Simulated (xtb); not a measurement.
C2HCl2, charge +1, singlet, from a rough starting geometry (a state made from the parent by changing its charge); GFN2-xTB run with xtb.

xtb was given this input:
```
$ xtb mol.xyz --gfn 2 --chrg 1 --opt vtight --json

# file mol.xyz
5

Cl     2.24158200    -0.61942473     0.00672589
C      0.74733433    -0.20377616     0.00695626
C     -0.47678685     0.17608613     0.00781571
Cl    -2.01482282    -0.65074660    -0.06789145
H     -0.60878336     1.23637336     0.02673475
```

Predict the main parts of the log of this xtb run.


```
   ID    Z sym.   atoms
    1   17 Cl     1, 4
    2    6 C      2, 3
    3    1 H      5

           -------------------------------------------------
          |                Calculation Setup                |
           -------------------------------------------------

           -------------------------------------------------
          |                 G F N 2 - x T B                 |
           -------------------------------------------------

          ...................................................
          :                      SETUP                      :
          :.................................................:
          :  # basis functions                  29          :
          :  # atomic orbitals                  27          :
          :  # shells                           11          :
          :  # electrons                        22          :
          :  max. iterations                   250          :
          :  Hamiltonian                  GFN2-xTB          :
          :  restarted?                      false          :
          :  GBSA solvation                  false          :
          :  PC potential                    false          :
          :  electronic temp.          300.0000000     K    :
          :  accuracy                    1.0000000          :
          :  -> integral cutoff          0.2500000E+02      :
          :  -> integral neglect         0.1000000E-07      :
          :  -> SCF convergence          0.1000000E-05 Eh   :
          :  -> wf. convergence          0.1000000E-03 e    :
          :  Broyden damping             0.4000000          :
          :  net charge                          1          :
          :  unpaired electrons                  0          :
          ...................................................

 iter      E             dE          RMSdq      gap      omega  full diag
   1    -13.2851521 -0.132852E+02  0.826E+00    1.78       0.0  T
   2    -13.3590446 -0.738925E-01  0.607E+00    1.27       1.0  T
   3    -13.4199471 -0.609026E-01  0.333E+00    1.39       1.0  T
   4    -13.3988020  0.211451E-01  0.232E+00    1.01       1.0  T
   5    -13.4238195 -0.250175E-01  0.581E-01    1.35       1.0  T
   6    -13.4241850 -0.365451E-03  0.416E-01    1.29       1.0  T
   7    -13.4242972 -0.112228E-03  0.267E-01    1.31       1.0  T
   8    -13.4244968 -0.199620E-03  0.587E-02    1.32       1.0  T
   9    -13.4245005 -0.371224E-05  0.317E-02    1.32       1.4  T
  10    -13.4245023 -0.172149E-05  0.157E-02    1.32       2.8  T
  11    -13.4245028 -0.504582E-06  0.103E-02    1.32       4.3  T
  12    -13.4245030 -0.246364E-06  0.194E-03    1.32      23.1  T
  13    -13.4245030 -0.441590E-08  0.142E-03    1.32      31.5  T
  14    -13.4245030 -0.348987E-08  0.634E-04    1.32      70.5  T
  15    -13.4245030 -0.756048E-09  0.695E-05    1.32     643.9  T

   *** convergence criteria satisfied after 15 iterations ***

         :::::::::::::::::::::::::::::::::::::::::::::::::::::
         ::                     SUMMARY                     ::
         :::::::::::::::::::::::::::::::::::::::::::::::::::::
         :: total energy             -13.310941704389 Eh    ::
         :: gradient norm              0.032248505704 Eh/a0 ::
         :: HOMO-LUMO gap              1.322622398181 eV    ::
         ::.................................................::
         :: SCC energy               -13.424503005150 Eh    ::
         :: -> isotropic ES            0.128460972503 Eh    ::
         :: -> anisotropic ES         -0.018651981897 Eh    ::
         :: -> anisotropic XC         -0.004648185998 Eh    ::
         :: -> dispersion             -0.002694432101 Eh    ::
         :: repulsion energy           0.113561300761 Eh    ::
         :: add. restraining           0.000000000000 Eh    ::
         :: total charge               1.000000000000 e     ::
         :::::::::::::::::::::::::::::::::::::::::::::::::::::

      -----------------------------------------------------------
     |                   =====================                   |
     |                        A N C O P T                        |
     |                   =====================                   |
     |               Approximate Normal Coordinate               |
     |                Rational Function Optimizer                |
      -----------------------------------------------------------
      -----------------------------------------------------------
     |                   =====================                   |
     |                        A N C O P T                        |
     |                   =====================                   |
     |               Approximate Normal Coordinate               |
     |                Rational Function Optimizer                |
      -----------------------------------------------------------

          ...................................................
          :                      SETUP                      :
          :.................................................:
          :   optimization level         verytight          :
          :   max. optcycles                   200          :
          :   ANC micro-cycles                  20          :
          :   degrees of freedom                 9          :
          :.................................................:
          :   RF solver                   davidson          :
          :   write xtbopt.log                true          :
          :   linear?                        false          :
          :   energy convergence         0.1000000E-06 Eh   :
          :   grad. convergence          0.2000000E-03 Eh/α :
          :   maxmium RF displ.          1.0000000          :
          :   Hlow (freq-cutoff)         0.1000000E-01      :
          :   Hmax (freq-cutoff)         5.0000000          :
          :   S6 in model hess.         20.0000000          :
[...]
 * total energy  :   -13.3109417 Eh     change       -0.1472422E-10 Eh
 * total energy  :   -13.3114664 Eh     change       -0.5246673E-03 Eh
 * total energy  :   -13.3110279 Eh     change        0.4385211E-03 Eh
 * total energy  :   -13.3121815 Eh     change       -0.1153624E-02 Eh
 * total energy  :   -13.3122135 Eh     change       -0.3204013E-04 Eh
 * total energy  :   -13.3122257 Eh     change       -0.1217824E-04 Eh
 * total energy  :   -13.3122329 Eh     change       -0.7208847E-05 Eh
 * total energy  :   -13.3122364 Eh     change       -0.3525358E-05 Eh
 * total energy  :   -13.3122393 Eh     change       -0.2854285E-05 Eh
 * total energy  :   -13.3122401 Eh     change       -0.8176158E-06 Eh
 * total energy  :   -13.3122405 Eh     change       -0.4214258E-06 Eh
 * total energy  :   -13.3122406 Eh     change       -0.6550178E-07 Eh
   *** GEOMETRY OPTIMIZATION CONVERGED AFTER 12 ITERATIONS ***
[...]
          :  Broyden damping             0.4000000          :
          :  net charge                          1          :
          :  unpaired electrons                  0          :
          ...................................................

 iter      E             dE          RMSdq      gap      omega  full diag
   1    -13.4226180 -0.134226E+02  0.112E-04    1.32       0.0  T
   2    -13.4226180 -0.859579E-11  0.956E-05    1.32     467.6  T
   3    -13.4226180 -0.117240E-12  0.873E-05    1.32     512.3  T

   *** convergence criteria satisfied after 3 iterations ***

         :::::::::::::::::::::::::::::::::::::::::::::::::::::
         ::                     SUMMARY                     ::
         :::::::::::::::::::::::::::::::::::::::::::::::::::::
         :: total energy             -13.312240585973 Eh    ::
         :: gradient norm              0.000114354359 Eh/a0 ::
         :: HOMO-LUMO gap              1.315729878050 eV    ::
         ::.................................................::
         :: SCC energy               -13.422617954922 Eh    ::
         :: -> isotropic ES            0.128089916553 Eh    ::
         :: -> anisotropic ES         -0.017798079766 Eh    ::
         :: -> anisotropic XC         -0.003111708972 Eh    ::
         :: -> dispersion             -0.002705091076 Eh    ::
         :: repulsion energy           0.110377368949 Eh    ::
         :: add. restraining           0.000000000000 Eh    ::
         :: total charge               1.000000000000 e     ::
         :::::::::::::::::::::::::::::::::::::::::::::::::::::

           -------------------------------------------------
          |                Property Printout                |
           -------------------------------------------------

    * Orbital Energies and Occupations

         #    Occupation            Energy/Eh            Energy/eV
      -------------------------------------------------------------
         1        2.0000           -1.3008096             -35.3968
         2        2.0000           -1.2491239             -33.9904
         3        2.0000           -0.9181761             -24.9848
         4        2.0000           -0.8297288             -22.5781
         5        2.0000           -0.7901366             -21.5007
         6        2.0000           -0.7742200             -21.0676
         7        2.0000           -0.7646162             -20.8063
         8        2.0000           -0.7253447             -19.7376
         9        2.0000           -0.6943131             -18.8932
        10        2.0000           -0.6302338             -17.1495
        11        2.0000           -0.6228309             -16.9481 (HOMO)
        12                         -0.5744787             -15.6324 (LUMO)
        13                         -0.4664883             -12.6938
        14                         -0.3804672             -10.3530
        15                         -0.3232760              -8.7968
        16                         -0.2529865              -6.8841
        17                         -0.2529863              -6.8841
        18                         -0.2336766              -6.3587
        19                         -0.2249359              -6.1208
        20                         -0.1969562              -5.3595
        21                         -0.1885684              -5.1312
        22                         -0.1885387              -5.1304
       ...                                ...                  ...
        27                          0.7259363              19.7537
      -------------------------------------------------------------
                  HL-Gap            0.0483522 Eh            1.3157 eV
             Fermi-level           -0.5986546 Eh          -16.2902 eV

     #   Z          covCN         q      C6AA      α(0)
     1  17 Cl       0.902     0.381    88.483    14.391
     2   6 C        1.896     0.166    27.127     8.412
     3   6 C        2.804     0.052    26.812     8.483
     4  17 Cl       0.913     0.126    95.476    14.949
     5   1 H        0.923     0.275     0.787     1.388

 Mol. C6AA /au·bohr⁶  :        926.884539
 Mol. C8AA /au·bohr⁸  :      33409.025695
 Mol. α(0) /au        :         47.621694

Wiberg/Mayer (AO) data.
largest (>0.10) Wiberg bond orders for each atom

 ---------------------------------------------------------------------------
     #   Z sym  total        # sym  WBO       # sym  WBO       # sym  WBO
 ---------------------------------------------------------------------------
     1  17 Cl   1.956 --     2 C    1.612     3 C    0.180
     2   6 C    3.825 --     3 C    1.943     1 Cl   1.612     4 Cl   0.195
     3   6 C    3.948 --     2 C    1.943     4 Cl   1.048     5 H    0.776
                             1 Cl   0.180
     4  17 Cl   1.345 --     3 C    1.048     2 C    0.195
     5   1 H    0.924 --     3 C    0.776
 ---------------------------------------------------------------------------

Topologies differ in total number of bonds
Writing topology from bond orders to xtbtopo.mol

molecular dipole:
                 x           y           z       tot (Debye)
 q only:        1.000       0.005       0.014
   full:        1.138      -0.369      -0.002       3.039
molecular quadrupole (traceless):
                xx          xy          yy          xz          yz          zz
 q only:        8.181      -3.244      -2.376       0.098       0.107      -5.805
  q+dip:       14.457      -3.598      -4.335       0.281       0.220     -10.121
   full:       13.767      -2.433      -3.764       0.323       0.265     -10.004

optimized geometry written to: xtbopt.xyz

           -------------------------------------------------
          | TOTAL ENERGY              -13.312240585973 Eh   |
          | GRADIENT NORM               0.000114354359 Eh/α |
          | HOMO-LUMO GAP               1.315729878050 eV   |
           -------------------------------------------------

normal termination of xtb
```
